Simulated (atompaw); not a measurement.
## Building the PAW (atompaw) potential for berkelium (Bk) (PBE, scalar-relativistic).

The input file (atompaw 4.2.0.5):

```
Bk 97
GGA-PBE scalarrelativistic loggrid 2001 logderivrange -6 5 276
7 7 6 5 0 0
7 1 0
6 2 1
5 3 8
0 0 0
c
c
c
c
c
v
v
c
c
c
c
v
v
c
c
c
v
c
c
2
3.00 2.75 2.25 2.10
n
n
y
0.15
n
custom rrkj gramschmidtortho besselshape
bessel
2.05
3.00
2.95
3.00
3.00
3.00
PWSCFOUT
UPFDX 0.0125d0 UPFXMIN -7.d0 UPFZMESH 97.d0
END
```

Command:

```bash
atompaw < Bk.input > Bk.log
```

The program printed (summary file):

```
Completed calculations for Bk (AE)

 Exchange-correlation type: GGA, Perdew-Burke-Ernzerhof

 Radial integration grid is logarithmic
 r0 =   7.1773326E-05 h =   6.9620126E-03   n =      2001 rmax =   8.0000000E+01

 Scalar relativistic calculation

 AEatom converged in  35 iterations
   nz     =  97.00
   delta  =       1.762942764499E-14

 All Electron Orbital energies:
  n  l      occupancy      energy
  1  0      2.0000000E+00 -9.7295331E+03
  2  0      2.0000000E+00 -1.8571959E+03
  3  0      2.0000000E+00 -4.7702715E+02
  4  0      2.0000000E+00 -1.2549690E+02
  5  0      2.0000000E+00 -2.8737974E+01
  6  0      2.0000000E+00 -4.2689497E+00
  7  0      2.0000000E+00 -3.3864249E-01
  2  1      6.0000000E+00 -1.5099573E+03
  3  1      6.0000000E+00 -3.8193975E+02
  4  1      6.0000000E+00 -9.4540600E+01
  5  1      6.0000000E+00 -1.8929323E+01
  6  1      6.0000000E+00 -1.9505830E+00
  7  1      0.0000000E+00 -8.1398488E-02
  3  2      1.0000000E+01 -3.0670526E+02
  4  2      1.0000000E+01 -6.5909344E+01
  5  2      1.0000000E+01 -9.2886754E+00
  6  2      1.0000000E+00 -1.4031473E-01
  4  3      1.4000000E+01 -3.6409199E+01
  5  3      8.0000000E+00 -5.5669401E-01

 Total energy
   Total                    :   -64154.58760698910919

 ---
 Completed calculations for Bk (SC)

 Exchange-correlation type: GGA, Perdew-Burke-Ernzerhof

 Radial integration grid is logarithmic
 r0 =   7.1773326E-05 h =   6.9620126E-03   n =      2001 rmax =   8.0000000E+01

 Scalar relativistic calculation

 SCatom converged in   4 iterations
   nz     =  97.00
   delta  =       8.109267701937E-15

 Valence Electron Orbital energies:
  n  l      occupancy      energy
   6  0      2.0000000E+00 -4.2689497E+00
   7  0      2.0000000E+00 -3.3864249E-01
   6  1      6.0000000E+00 -1.9505830E+00
   7  1      0.0000000E+00 -8.1398486E-02
   6  2      1.0000000E+00 -1.4031473E-01

 Total energy
   Total                    :   -64154.58760699637060
   Valence                  :    -1097.70926768486879

 PAW parameters:
       lmax =            2
         rc =    3.0128780282955314
        irc =         1530
   rc_shape =    2.7521635756717497
    rc_vloc =    2.2647070014892208
    rc_core =    2.1123962791524882
   Vloc: truncated form - Vps(r)=A.sin(qr)/r for r<rc
   Projector type: RRKJ pseudization + Gram-Schmidt ortho.
   Bessel compensation charge shape zeroed at   2.7522E+00

 Number of basis functions     6
 No.   n  nodes  l      Energy         Cp coeff         Occ
  1    6    5    0   -0.4268950E+01  0.1000000E+01  0.2000000E+01
  2    7    6    0   -0.3386425E+00  0.6641672E+00  0.2000000E+01
  3    6    4    1   -0.1950583E+01  0.1000000E+01  0.6000000E+01
  4    7    5    1   -0.8139849E-01  0.1297116E+01  0.0000000E+00
  5    6    3    2   -0.1403147E+00  0.1000000E+01  0.1000000E+01
  6  999    4    2    0.1500000E+00 -0.8170860E-02  0.0000000E+00

 Eigenvalues of overlap operator (in the basis of projectors):
    1        1.48099903E-01
    2        1.99162247E-01
    3        2.74367362E-01
    4        4.15531137E+00
    5        1.11117023E+01
    6        1.70838367E+01

 Orbital leakage outside PAW augmentation regions
   orb  is_core?  %out_of_sphere
   1 0    T           0.00
   2 0    T           0.00
   3 0    T          -0.00
   4 0    T          -0.00
   5 0    T           0.00
   6 0    F           0.16
   7 0    F          69.89
   2 1    T           0.00
   3 1    T          -0.00
   4 1    T          -0.00
   5 1    T           0.00
   6 1    F           2.28
   7 1    F          94.55
   3 2    T           0.00
   4 2    T          -0.00
   5 2    T           0.00
   6 2    F          46.07
   4 3    T           0.00
   5 3    T           1.20

 Summary of PAW energies
   Total valence energy     :  -1097.70934448502135
   Smooth energy            :     17.03217704728008
   One center               :  -1114.74152153230148
   Smooth kinetic           :     15.23848752724253
   Vloc energy              :      8.65375450203536
   Smooth exch-corr         :    -13.56890969189189
   One-center xc            :  -1026.24380112653444
```

The run took about 37 s on one core of a shared server CPU.
